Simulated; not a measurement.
Species: the nobelium ion No2+. Configuration: [Rn] 5f11.5 7p2.5 (fractional occupations, a model configuration).

All-electron calculation, scalar-relativistic Kohn-Sham, PBE, spin-unpolarised, spherical densities, finite nucleus; Fermi nuclear charge, rms radius 5.9 fm (estimated from 0.836 A^(1/3) + 0.57 fm). Program: a radial shooting solver on a logarithmic mesh with Libxc functionals.

Energy parts (eV):
total: -994282.51
kinetic: 1228720.38
electron-nucleus: -2568500.14
Hartree: 361003.16
exchange-correlation: -15505.91

Orbitals (lengths in bohr, moments of r in powers of bohr; r(max) is where P^2 peaks):
orbital  occ.  eigenvalue (eV)       <r^4>      <r>    r(max)
1s          2        -149977.1   1.106e-07  0.01161  0.006633
2s          2        -29252.39  0.00001432  0.04870   0.04084
2p          6        -23295.92  0.00001473  0.04692   0.03613
3s          2        -7647.718   0.0005038   0.1261    0.1166
3p          6        -6031.788   0.0006587   0.1329    0.1221
3d         10        -4848.134   0.0005177   0.1216    0.1004
4s          2        -2086.569    0.009678   0.2703    0.2584
4p          6        -1561.064     0.01430   0.2959    0.2815
4d         10        -1109.901     0.01750   0.3056    0.2839
4f         14        -659.6381     0.01735   0.2945    0.2421
5s          2        -512.0698      0.1537   0.5452    0.5235
5p          6        -342.2570      0.2635   0.6200    0.5881
5d         10        -185.7831      0.4928   0.7119    0.6532
6s          2         -98.4171       3.335    1.173     1.083
6p          6         -57.0042       8.189    1.453     1.307
5f       11.5         -42.4163       2.292   0.9635    0.7726
7p        2.5         -15.0964       283.4    3.579     3.298

The highest occupied level is 7p at -15.096 eV. The electron density at the nucleus is 1.637e+07 e/bohr^3 (large components only).

Timing: the calculation behind this took 0.17 s (wall time) on one thread (processor not recorded).
